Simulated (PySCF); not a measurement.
C₄H₁₁NSi, SMILES C[SiH2]N=C(C)C.

Coordinates come from a B3LYP-D3(BJ)/def2-SVP optimisation. The geometry has at least one imaginary mode, so it is a saddle point at that level. The structure was generated by enumeration, and PubChem lists no compound with its InChIKey, so it may never have been made. One conformer was computed; it need not be the lowest.

The numbers are results of PySCF with M06-2X/def2-TZVP, not measurements.

The molecule is in vacuum.

Computed frontier levels, gap, dipole moment and polarisability:
The highest occupied level comes out as -7.96 eV and the lowest empty level is 0.49 eV. The orbital gap comes out as 8.46 eV and the dipole moment is 0.333 e·Å. The quadrupole, principal values (traceless, Buckingham form, about the centre of nuclear charge) is -3.73, -2.18, 5.92 D·Å, the mean static polarisability comes out as 83.6 bohr³ (12.38 Å³) and the polarisability, principal values comes out as 65.7, 78.9, 106.1 bohr³.
